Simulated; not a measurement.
## Nudged elastic band run: Al₂ClH₇N₂O

input.yaml

```yaml
crystal:
  periodic: [false, false, false]
  atoms:
    - { symbol: Al, position_ang: [-0.353214, 0.080226, 0.394834] }
    - { symbol: Cl, position_ang: [-0.353874, -1.786709, 1.412664] }
    - { symbol: "N", position_ang: [1.498118, 0.637303, 0.164189] }
    - { symbol: H, position_ang: [2.145881, -0.098049, 0.451808] }
    - { symbol: H, position_ang: [1.739142, 0.879212, -0.797421] }
    - { symbol: "N", position_ang: [-1.455618, 0.236083, -0.986866] }
    - { symbol: H, position_ang: [-1.962837, -0.546251, -1.382545] }
    - { symbol: H, position_ang: [-1.728192, 1.094665, -1.449602] }
    - { symbol: O, position_ang: [-0.408802, 1.503969, 1.569999] }
    - { symbol: Al, position_ang: [1.352345, 2.135805, 1.418716] }
    - { symbol: H, position_ang: [2.178221, 1.882968, 2.753432] }
    - { symbol: H, position_ang: [1.372396, 3.526638, 0.642054] }
    - { symbol: H, position_ang: [-1.129867, 1.77264, 2.144538] }
basis:
  gaussian: { orbitals: def2-SVP }
hamiltonian:
  xc: pbe0
  dispersion: d4
neb:
  order_check: false
  images: 5
  f_tol: 0.03
  max_iterations: 60
  final_atoms:
    - { symbol: Al, position_ang: [0.33401981, -0.10840145, 0.51551841] }
    - { symbol: Cl, position_ang: [-0.89409989, -1.65357593, 1.3090215] }
    - { symbol: "N", position_ang: [1.75179751, -0.61477286, -0.42165414] }
    - { symbol: H, position_ang: [2.52818906, -0.02878591, -0.7041808] }
    - { symbol: H, position_ang: [1.92041151, -1.57218472, -0.70524305] }
    - { symbol: "N", position_ang: [-0.83095711, 1.25660797, -0.24048748] }
    - { symbol: H, position_ang: [-0.60789404, 1.50386639, -1.20506876] }
    - { symbol: H, position_ang: [-1.80761598, 0.95768727, -0.23398404] }
    - { symbol: O, position_ang: [0.69643127, 1.20169692, 1.76725575] }
    - { symbol: Al, position_ang: [-0.37489728, 2.5981726, 1.1141195] }
    - { symbol: H, position_ang: [-1.58745324, 2.90229268, 2.09621507] }
    - { symbol: H, position_ang: [0.53646004, 3.74124487, 0.48103625] }
    - { symbol: H, position_ang: [1.22930735, 1.13465217, 2.56325178] }
  initial_path:
    images:
      - { positions_ang: [[-0.353214, 0.080226, 0.394834], [-0.353874, -1.786709, 1.412664], [1.498118, 0.637303, 0.164189], [2.145881, -0.098049, 0.451808], [1.739142, 0.879212, -0.797421], [-1.455618, 0.236083, -0.986866], [-1.962837, -0.546251, -1.382545], [-1.728192, 1.094665, -1.449602], [-0.408802, 1.503969, 1.569999], [1.352345, 2.135805, 1.418716], [2.178221, 1.882968, 2.753432], [1.372396, 3.526638, 0.642054], [-1.129867, 1.77264, 2.144538]] }
      - { positions_ang: [[-0.24006602, 0.0483568, 0.27505508], [-0.29454984, -1.14577032, 1.81042193], [1.56665577, 0.37425858, -0.16110713], [2.14292654, -0.43347842, -0.02578474], [1.89899459, 0.82792241, -0.90166344], [-1.50728381, 0.16016578, -1.00130804], [-2.08382885, -0.62006909, -1.23189704], [-1.74448164, 0.99559732, -1.53911327], [-0.22582789, 1.66419528, 1.2418899], [1.13452537, 2.279538, 1.66986729], [1.80959822, 1.77056631, 2.93250368], [1.18669213, 3.71735236, 1.24271976], [-0.74965556, 1.67986499, 2.02421602]] }
      - { positions_ang: [[-0.12691804, 0.01648761, 0.15527616], [-0.23522569, -0.50483163, 2.20817986], [1.63519354, 0.11121416, -0.48640325], [2.13997207, -0.76890784, -0.50337749], [2.05884717, 0.77663282, -1.00590587], [-1.55894962, 0.08424856, -1.01575008], [-2.2048207, -0.69388718, -1.08124908], [-1.76077127, 0.89652963, -1.62862455], [-0.04285378, 1.82442156, 0.9137808], [0.91670573, 2.42327099, 1.92101857], [1.44097544, 1.65816461, 3.11157536], [1.00098826, 3.90806673, 1.84338551], [-0.36944411, 1.58708998, 1.90389405]] }
      - { positions_ang: [[-0.01377006, -0.01538159, 0.03549724], [-0.17590153, 0.13610705, 2.60593778], [1.70373131, -0.15183026, -0.81169938], [2.13701761, -1.10433726, -0.98097023], [2.21869976, 0.72534323, -1.11014831], [-1.61061544, 0.00833135, -1.03019212], [-2.32581256, -0.76770528, -0.93060111], [-1.77706091, 0.79746195, -1.71813582], [0.14012033, 1.98464785, 0.5856717], [0.6988861, 2.56700399, 2.17216986], [1.07235266, 1.54576292, 3.29064705], [0.81528439, 4.09878109, 2.44405127], [0.01076733, 1.49431498, 1.78357207]] }
      - { positions_ang: [[0.1021599, -0.04638821, 0.1955043], [-0.41530099, -0.46045395, 2.17363235], [1.71975338, -0.30614446, -0.6816843], [2.26740809, -0.74582014, -0.88870709], [2.11927034, -0.04049942, -0.97517989], [-1.35072933, 0.42442356, -0.76695724], [-1.75317305, -0.01051472, -1.02209033], [-1.78724593, 0.85087039, -1.22341856], [0.32555731, 1.7236642, 0.97953305], [0.3409583, 2.57739353, 1.81948641], [0.18575069, 1.9979395, 2.89250306], [0.72234294, 3.97960235, 1.78971293], [0.41694734, 1.37442737, 2.04346531]] }
      - { positions_ang: [[0.21808985, -0.07739483, 0.35551135], [-0.65470044, -1.05701494, 1.74132693], [1.73577545, -0.46045866, -0.55166922], [2.39779858, -0.38730302, -0.79644394], [2.01984093, -0.80634207, -0.84021147], [-1.09084322, 0.84051576, -0.50372236], [-1.18053355, 0.74667584, -1.11357954], [-1.79743096, 0.90427883, -0.7287013], [0.51099429, 1.46268056, 1.3733944], [-0.01696949, 2.58778306, 1.46680295], [-0.70085128, 2.45011609, 2.49435907], [0.62940149, 3.86042361, 1.13537459], [0.82312734, 1.25453977, 2.30335855]] }
      - { positions_ang: [[0.33401981, -0.10840145, 0.51551841], [-0.89409989, -1.65357593, 1.3090215], [1.75179751, -0.61477286, -0.42165414], [2.52818906, -0.02878591, -0.7041808], [1.92041151, -1.57218472, -0.70524305], [-0.83095711, 1.25660797, -0.24048748], [-0.60789404, 1.50386639, -1.20506876], [-1.80761598, 0.95768727, -0.23398404], [0.69643127, 1.20169692, 1.76725575], [-0.37489728, 2.5981726, 1.1141195], [-1.58745324, 2.90229268, 2.09621507], [0.53646004, 3.74124487, 0.48103625], [1.22930735, 1.13465217, 2.56325178]] }
```

Command:

```bash
$ dft run input.yaml --threads 4 --pin off --max-ram 5120MiB --backend cpu --events-out ev --progress --plain --runs-dir out
```

Output, in part (warnings, iteration lines):

```
NEB end point (image 0): max|allowed force component| = 1.023e-2 eV/Å (the criterion of neb.relax_end_points is 1.000e-2)
NEB end point (image 6): max|allowed force component| = 2.202e-2 eV/Å (the criterion of neb.relax_end_points is 1.000e-2)
NEB iter   1: max|band force component| = 1.028e2 eV/Å  barrier→ = 55.8124 eV  barrier← = 55.8125 eV  Δτ_max = 0.2000 Å  (191 SCF iters)
NEB iter   2: max|band force component| = 2.264e1 eV/Å  barrier→ = 18.0791 eV  barrier← = 18.0791 eV  Δτ_max = 0.2000 Å  (160 SCF iters)
NEB iter   3: max|band force component| = 1.390e1 eV/Å  barrier→ = 10.4204 eV  barrier← = 10.4204 eV  Δτ_max = 0.1985 Å  (154 SCF iters)
NEB iter   4: max|band force component| = 5.211e0 eV/Å  barrier→ = 5.8025 eV  barrier← = 5.8025 eV  Δτ_max = 0.1984 Å  (152 SCF iters)
NEB iter   5: max|band force component| = 4.139e0 eV/Å  barrier→ = 3.6799 eV  barrier← = 3.6799 eV  Δτ_max = 0.2000 Å  (151 SCF iters)
NEB iter   6: max|band force component| = 2.127e0 eV/Å  barrier→ = 3.0626 eV  barrier← = 3.0626 eV  Δτ_max = 0.2000 Å  (144 SCF iters)
NEB iter   7: max|band force component| = 3.745e0 eV/Å  barrier→ = 2.8804 eV  barrier← = 2.8805 eV  Δτ_max = 0.1013 Å  (151 SCF iters)
NEB iter   8: max|band force component| = 1.918e0 eV/Å  barrier→ = 2.7690 eV  barrier← = 2.7690 eV  Δτ_max = 0.2000 Å  (147 SCF iters)
NEB iter   9: max|band force component| = 1.142e0 eV/Å  barrier→ = 2.5457 eV  barrier← = 2.5458 eV  Δτ_max = 0.2000 Å  (142 SCF iters)
NEB iter  10: max|band force component| = 7.297e-1 eV/Å  barrier→ = 2.3582 eV  barrier← = 2.3582 eV  Δτ_max = 0.2000 Å  (143 SCF iters)
NEB iter  11: max|band force component| = 7.761e-1 eV/Å  barrier→ = 2.2227 eV  barrier← = 2.2227 eV  Δτ_max = 0.1007 Å  (143 SCF iters)
NEB iter  12: max|band force component| = 5.490e-1 eV/Å  barrier→ = 2.1480 eV  barrier← = 2.1481 eV  Δτ_max = 0.1001 Å  (144 SCF iters)
NEB iter  13: max|band force component| = 6.171e-1 eV/Å  barrier→ = 2.1334 eV  barrier← = 2.1334 eV  Δτ_max = 0.0502 Å  (145 SCF iters)
NEB iter  14: max|band force component| = 4.519e-1 eV/Å  barrier→ = 2.1291 eV  barrier← = 2.1291 eV  CI = image 4  Δτ_max = 0.0501 Å  (148 SCF iters)
NEB iter  15: max|band force component| = 4.605e-1 eV/Å  barrier→ = 2.1482 eV  barrier← = 2.1482 eV  CI = image 4  Δτ_max = 0.1004 Å  (147 SCF iters)
NEB iter  16: max|band force component| = 4.116e-1 eV/Å  barrier→ = 2.1643 eV  barrier← = 2.1643 eV  CI = image 4  Δτ_max = 0.2000 Å  (146 SCF iters)
NEB iter  17: max|band force component| = 2.527e-1 eV/Å  barrier→ = 2.1783 eV  barrier← = 2.1783 eV  CI = image 4  Δτ_max = 0.2000 Å  (141 SCF iters)
NEB iter  18: max|band force component| = 3.971e-1 eV/Å  barrier→ = 2.1889 eV  barrier← = 2.1889 eV  CI = image 4  Δτ_max = 0.1010 Å  (143 SCF iters)
NEB iter  19: max|band force component| = 4.080e-1 eV/Å  barrier→ = 2.1773 eV  barrier← = 2.1773 eV  CI = image 4  Δτ_max = 0.1009 Å  (143 SCF iters)
NEB iter  20: max|band force component| = 4.664e-1 eV/Å  barrier→ = 2.1487 eV  barrier← = 2.1487 eV  CI = image 4  Δτ_max = 0.1007 Å  (144 SCF iters)
NEB iter  21: max|band force component| = 5.333e-1 eV/Å  barrier→ = 2.1269 eV  barrier← = 2.1270 eV  CI = image 4  Δτ_max = 0.2000 Å  (145 SCF iters)
NEB iter  22: max|band force component| = 6.248e-1 eV/Å  barrier→ = 2.0984 eV  barrier← = 2.0984 eV  CI = image 4  Δτ_max = 0.1009 Å  (143 SCF iters)
NEB iter  23: max|band force component| = 7.114e-1 eV/Å  barrier→ = 2.0915 eV  barrier← = 2.0916 eV  CI = image 4  Δτ_max = 0.0505 Å  (146 SCF iters)
NEB iter  24: max|band force component| = 5.694e-1 eV/Å  barrier→ = 2.0861 eV  barrier← = 2.0861 eV  CI = image 4  Δτ_max = 0.1011 Å  (147 SCF iters)
NEB iter  25: max|band force component| = 4.049e-1 eV/Å  barrier→ = 2.0817 eV  barrier← = 2.0817 eV  CI = image 4  Δτ_max = 0.2000 Å  (142 SCF iters)
NEB iter  26: max|band force component| = 4.562e-1 eV/Å  barrier→ = 2.0815 eV  barrier← = 2.0815 eV  CI = image 4  Δτ_max = 0.2000 Å  (145 SCF iters)
NEB iter  27: max|band force component| = 7.781e-1 eV/Å  barrier→ = 2.0811 eV  barrier← = 2.0811 eV  CI = image 4  Δτ_max = 0.1011 Å  (146 SCF iters)
NEB iter  28: max|band force component| = 6.738e-1 eV/Å  barrier→ = 2.0805 eV  barrier← = 2.0805 eV  CI = image 4  Δτ_max = 0.1006 Å  (147 SCF iters)
NEB iter  29: max|band force component| = 5.634e-1 eV/Å  barrier→ = 2.0802 eV  barrier← = 2.0802 eV  CI = image 4  Δτ_max = 0.0865 Å  (140 SCF iters)
NEB iter  30: max|band force component| = 4.116e-1 eV/Å  barrier→ = 2.0799 eV  barrier← = 2.0799 eV  CI = image 4  Δτ_max = 0.1995 Å  (134 SCF iters)
NEB iter  31: max|band force component| = 3.266e-1 eV/Å  barrier→ = 2.0794 eV  barrier← = 2.0794 eV  CI = image 4  Δτ_max = 0.1964 Å  (146 SCF iters)
NEB iter  32: max|band force component| = 3.661e-1 eV/Å  barrier→ = 2.0788 eV  barrier← = 2.0788 eV  CI = image 4  Δτ_max = 0.0995 Å  (146 SCF iters)
NEB iter  33: max|band force component| = 2.399e-1 eV/Å  barrier→ = 2.0779 eV  barrier← = 2.0779 eV  CI = image 4  Δτ_max = 0.0995 Å  (148 SCF iters)
NEB iter  34: max|band force component| = 1.642e-1 eV/Å  barrier→ = 2.0769 eV  barrier← = 2.0770 eV  CI = image 4  Δτ_max = 0.0994 Å  (146 SCF iters)
NEB iter  35: max|band force component| = 2.058e-1 eV/Å  barrier→ = 2.0760 eV  barrier← = 2.0760 eV  CI = image 4  Δτ_max = 0.0500 Å  (146 SCF iters)
NEB iter  36: max|band force component| = 1.420e-1 eV/Å  barrier→ = 2.0752 eV  barrier← = 2.0752 eV  CI = image 4  Δτ_max = 0.0499 Å  (140 SCF iters)
NEB iter  37: max|band force component| = 1.238e-1 eV/Å  barrier→ = 2.0745 eV  barrier← = 2.0746 eV  CI = image 4  Δτ_max = 0.0499 Å  (142 SCF iters)
NEB iter  38: max|band force component| = 1.044e-1 eV/Å  barrier→ = 2.0736 eV  barrier← = 2.0737 eV  CI = image 4  Δτ_max = 0.0499 Å  (147 SCF iters)
NEB iter  39: max|band force component| = 1.137e-1 eV/Å  barrier→ = 2.0722 eV  barrier← = 2.0722 eV  CI = image 4  Δτ_max = 0.0501 Å  (148 SCF iters)
NEB iter  40: max|band force component| = 1.249e-1 eV/Å  barrier→ = 2.0698 eV  barrier← = 2.0698 eV  CI = image 4  Δτ_max = 0.0250 Å  (139 SCF iters)
NEB iter  41: max|band force component| = 1.291e-1 eV/Å  barrier→ = 2.0683 eV  barrier← = 2.0683 eV  CI = image 4  Δτ_max = 0.0250 Å  (141 SCF iters)
NEB iter  42: max|band force component| = 1.287e-1 eV/Å  barrier→ = 2.0667 eV  barrier← = 2.0667 eV  CI = image 4  Δτ_max = 0.0501 Å  (141 SCF iters)
NEB iter  43: max|band force component| = 1.338e-1 eV/Å  barrier→ = 2.0627 eV  barrier← = 2.0627 eV  CI = image 4  Δτ_max = 0.1003 Å  (139 SCF iters)
NEB iter  44: max|band force component| = 2.585e-1 eV/Å  barrier→ = 2.0520 eV  barrier← = 2.0520 eV  CI = image 4  Δτ_max = 0.1001 Å  (138 SCF iters)
NEB iter  45: max|band force component| = 3.750e-1 eV/Å  barrier→ = 2.0384 eV  barrier← = 2.0384 eV  CI = image 4  Δτ_max = 0.2000 Å  (144 SCF iters)
NEB iter  46: max|band force component| = 3.135e-1 eV/Å  barrier→ = 1.9983 eV  barrier← = 1.9983 eV  CI = image 4  Δτ_max = 0.2000 Å  (143 SCF iters)
NEB iter  47: max|band force component| = 3.144e-1 eV/Å  barrier→ = 1.9528 eV  barrier← = 1.9528 eV  CI = image 4  Δτ_max = 0.2000 Å  (143 SCF iters)
NEB iter  48: max|band force component| = 4.006e-1 eV/Å  barrier→ = 1.8685 eV  barrier← = 1.8685 eV  CI = image 4  Δτ_max = 0.2000 Å  (142 SCF iters)
NEB iter  49: max|band force component| = 4.754e-1 eV/Å  barrier→ = 1.8148 eV  barrier← = 1.8149 eV  CI = image 4  Δτ_max = 0.2000 Å  (144 SCF iters)
NEB iter  50: max|band force component| = 5.464e-1 eV/Å  barrier→ = 1.7632 eV  barrier← = 1.7633 eV  CI = image 4  Δτ_max = 0.1981 Å  (143 SCF iters)
NEB iter  51: max|band force component| = 5.903e-1 eV/Å  barrier→ = 1.7053 eV  barrier← = 1.7054 eV  CI = image 4  Δτ_max = 0.2000 Å  (140 SCF iters)
NEB iter  52: max|band force component| = 8.541e-1 eV/Å  barrier→ = 1.4996 eV  barrier← = 1.4996 eV  CI = image 4  Δτ_max = 0.1984 Å  (143 SCF iters)
NEB iter  53: max|band force component| = 8.971e-1 eV/Å  barrier→ = 1.4268 eV  barrier← = 1.4268 eV  CI = image 4  Δτ_max = 0.1988 Å  (145 SCF iters)
NEB iter  54: max|band force component| = 1.151e0 eV/Å  barrier→ = 1.3574 eV  barrier← = 1.3575 eV  CI = image 4  Δτ_max = 0.0994 Å  (146 SCF iters)
NEB iter  55: max|band force component| = 8.775e-1 eV/Å  barrier→ = 1.3373 eV  barrier← = 1.3374 eV  CI = image 4  Δτ_max = 0.1942 Å  (147 SCF iters)
NEB iter  56: max|band force component| = 8.550e-1 eV/Å  barrier→ = 1.4718 eV  barrier← = 1.4718 eV  CI = image 4  Δτ_max = 0.2000 Å  (143 SCF iters)
NEB iter  57: max|band force component| = 9.026e-1 eV/Å  barrier→ = 1.2196 eV  barrier← = 1.2196 eV  CI = image 4  Δτ_max = 0.2000 Å  (144 SCF iters)
NEB iter  58: max|band force component| = 1.232e0 eV/Å  barrier→ = 0.8958 eV  barrier← = 0.8959 eV  CI = image 4  Δτ_max = 0.2000 Å  (144 SCF iters)
NEB iter  59: max|band force component| = 1.668e0 eV/Å  barrier→ = 0.9878 eV  barrier← = 0.9878 eV  CI = image 3  Δτ_max = 0.2000 Å  (138 SCF iters)
NEB iter  60: max|band force component| = 9.720e-1 eV/Å  barrier→ = 0.7392 eV  barrier← = 0.7392 eV  CI = image 3  Δτ_max = 0.2000 Å  (143 SCF iters)
Error: NEB band did not converge after 60 iterations: max|band force component| = 9.72e-1 eV/Å (threshold 3.0e-2); raise `neb.max_iterations` in a new run, which can start from the last band evaluated (`neb.initial_path`, with `crystal.atoms` and `neb.final_atoms` set to its first and last images), …
```

The run ended unconverged. The band didn't meet its force threshold, so its energies are provisional: the largest band force was still 0.97 eV/Å, and over the last iterations the top moved between 0.74 and 0.99 eV. Neighbouring images lie up to 4.6 Å apart, so the band is torn or far too coarse. The orbitals stay closed-shell, which can raise the energy where a bond breaks towards radicals; this wasn't checked here.

Final band (atoms are numbered from 1 in the order of the input):

```
image  path coordinate (Å)  energy (eV)  N3–Al10 (Å)  N6–Al10 (Å)
    0                 0.00         0.00         1.96         4.16
    1                 3.62         0.69         2.03         2.84
    2                 7.24         0.73         3.50         1.97
    3                10.83         0.74         2.93         1.99
    4                15.17         0.37         2.06         3.98
    5                19.76         0.55         2.00         1.97
    6                24.36         0.00         4.15         1.96
```

Time of the run: 20 min on 4 threads of Arm Neoverse N1, on a shared host, peak memory 0.38 GiB.
